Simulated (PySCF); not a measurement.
Hg, singlet (core potentials on Hg).

Input for PySCF:
```python
from pyscf import gto, scf, dft

mol = gto.Mole()
mol.atom = '''
    Hg    0.00000000    0.00000000    0.00000000
'''
mol.basis = 'def2-tzvp'
mol.ecp = {'Hg': 'def2-tzvp'}
mol.verbose = 5
mol.build()

mf = dft.RKS(mol)
mf.xc = 'pbe0'
mf.kernel()
```

### Question
What does this run give for the number of basis functions, total energy, HOMO energy, HOMO-LUMO gap?

### Answer

- number of basis functions: 43
- total energy: -153.5149 Eh
- HOMO energy: -7.53 eV
- HOMO-LUMO gap: 7.10 eV
